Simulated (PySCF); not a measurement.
Here is a job for PySCF.
```python
from pyscf import gto, scf, dft

mol = gto.M(
    atom='''
Si    1.75282226    1.02335326   -0.11088822
S     0.59355438   -0.70543197    0.43825630
B    -1.10330733   -0.40503890   -0.03913501
C    -2.16574486   -1.53570196    0.25625903
C    -1.54033751    0.94726237   -0.73441722
H     1.23088695    2.19205725    0.58886196
H     1.68119027    1.20686043   -1.55635500
H     3.08464979    0.65581173    0.33776717
H    -2.64938181   -1.86244816   -0.66421871
H    -2.96396679   -1.15927751    0.89587790
H    -1.74305561   -2.41423687    0.73744644
H    -2.60148667    0.97401539   -0.97269622
H    -1.32843029    1.80764104   -0.09900643
H    -0.99375679    1.11537485   -1.66271889
''',
    basis='def2-sv(p)',
    verbose=4,
    max_memory=1800,
)

mf = dft.RKS(mol)
mf.xc = 'pbe0'
mf = mf.density_fit(auxbasis='def2-universal-jkfit')
mf.kernel()
```

Q: What does this run give for the total energy, HOMO-LUMO gap, Mulliken (on the basis functions themselves) charges in atom order, HOMO energy, number of basis functions, nuclear repulsion energy?

A: 
```json
{
 "total_energy": "-793.5085 Eh",
 "HOMO-LUMO gap": "7.23 eV",
 "Mulliken (on the basis functions themselves) charges in atom order": "Si1 0.18, S2 -0.26, B3 0.02, C4 -0.42, C5 -0.44, H6 0.00, H7 0.00, H8 0.01, H9 0.15, H10 0.15, H11 0.14, H12 0.14, H13 0.16, H14 0.16",
 "HOMO energy": "-7.67 eV",
 "number_of_basis_functions": "96",
 "nuclear_repulsion_energy": "267.5008 Eh"
}
```

Q: Roughly what does it cost on one core?

A: about 17 core-seconds (a rough figure).
